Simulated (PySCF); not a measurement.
# Finite-field polarisability of F²⁺ (fluorine, charge +2)

[He] 2s2 2p3, high-spin 4S determinant. Calculation: PySCF 2.14, in aug-cc-pwCVDZ (5s4p2d, 27 functions); the non-relativistic Hamiltonian (point nucleus). Frozen: 1s2. Energy changes in a uniform field (μhartree):

```tsv
axis	F (au)	HF	MP2	CCSD	CCSD(T)
x	0.012	-92.529	-88.962	-88.411	-88.476
x	0.024	-370.104	-355.848	-353.647	-353.910
```

Derive α along x at CCSD(T) from the two fields.

With ΔE = −αF²/2 − γF⁴/24, α = −(16 ΔE(F) − ΔE(2F))/(6F²) = 1.229 bohr³.

And the mean polarisability at each level?

HF 1.285, MP2 1.236, CCSD 1.228, CCSD(T) 1.229 bohr³.

A double-zeta set is small for polarisabilities.
